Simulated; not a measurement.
CH$_{6}$FGaOSi, SMILES `O[SiH]([GaH2])CF`, one more setting.

```yaml
crystal:
  periodic: [false, false, false]
  atoms:
    - {symbol: O, position_ang: [-2.091126, 0.536084, -0.225062]}
    - {symbol: Si, position_ang: [-0.470539, 0.721802, 0.061128]}
    - {symbol: Ga, position_ang: [0.970770, -0.061085, -1.702600]}
    - {symbol: C, position_ang: [0.224769, -0.623852, 1.232364]}
    - {symbol: F, position_ang: [1.054879, -1.436606, 0.400358]}
    - {symbol: H, position_ang: [-2.696779, 0.997751, 0.356261]}
    - {symbol: H, position_ang: [-0.253653, 2.048063, 0.715722]}
    - {symbol: H, position_ang: [0.458987, -1.093824, -2.767735]}
    - {symbol: H, position_ang: [2.458850, 0.442105, -1.764323]}
    - {symbol: H, position_ang: [-0.526368, -1.287609, 1.666647]}
    - {symbol: H, position_ang: [0.870209, -0.242821, 2.027231]}
basis:
  gaussian: {orbitals: cc-pVDZ}
total_charge: 1
magnetization: {spin_polarized: true, initial_magnetization: 1}
hamiltonian: {xc: {name: HSE06}}
output: {forces: true}
```

```sh
$ dft run in.yaml --threads 4 --pin off --events-out ev --progress --plain --max-ram 10444MiB
```

It prints (some lines left out):

```
Functional definition: HSE06
1151 factors; integrals over basis functions are off by at most 9.1e-4 eV
107 factors; integrals over basis functions are off by at most 2.8e-7 eV
mean field evaluation 1: about -66115.5046 eV, gradient 5.7e1 eV
mean field evaluation 2: about -66046.3825 eV, gradient 1.2e2 eV
mean field evaluation 4: about -66127.4331 eV, gradient 9.2e0 eV
mean field evaluation 8: about -66128.0517 eV, gradient 7.9e-1 eV
mean field evaluation 16: about -66128.0578 eV, gradient 6.5e-3 eV
mean field -66128.05782244 eV, -2430.1613017672 hartree, gradient 8.4e-5 eV, S^2 0.754481; 2 other end points of the search recorded, 0 dependent functions left out
reference -66128.05786820 eV, -2430.1613034488 hartree; 37, 36 occupied and 80, 81 virtual orbitals, 1151 factors
Total energy: -66128.05786820 eV, -2430.1613034488 hartree
Atom 0 at    -2.091126     0.536084    -0.225062 Å, force     0.682245    -0.826201    -0.411471 eV/Å
Atom 1 at    -0.470539     0.721802     0.061128 Å, force    -1.784064     1.540972     2.136572 eV/Å
Atom 2 at     0.970770    -0.061085    -1.702600 Å, force     1.532891    -1.249077    -1.299524 eV/Å
Atom 3 at     0.224769    -0.623852     1.232364 Å, force     1.063752    -1.448167    -0.980559 eV/Å
Atom 4 at     1.054879    -1.436606     0.400358 Å, force    -0.048630     0.135183     0.020184 eV/Å
Atom 5 at    -2.696779     0.997751     0.356261 Å, force    -0.526474     0.568554     0.060947 eV/Å
Atom 6 at    -0.253653     2.048063     0.715722 Å, force     0.270002     0.171901    -0.369983 eV/Å
Atom 7 at     0.458987    -1.093824    -2.767735 Å, force    -0.621497     0.067385     0.282477 eV/Å
Atom 8 at     2.458850     0.442105    -1.764323 Å, force    -0.179547     0.436191     0.518113 eV/Å
Atom 9 at    -0.526368    -1.287609     1.666647 Å, force    -0.517489     0.003522    -0.068050 eV/Å
Atom 10 at     0.870209    -0.242821     2.027231 Å, force     0.128813     0.599736     0.111294 eV/Å
Dipole moment:    -0.300264     0.482931     0.476120 e Å
```

Run time 4.8 s (4 threads of an Arm Neoverse V2 on a shared host); peak host memory 0.44 GiB.
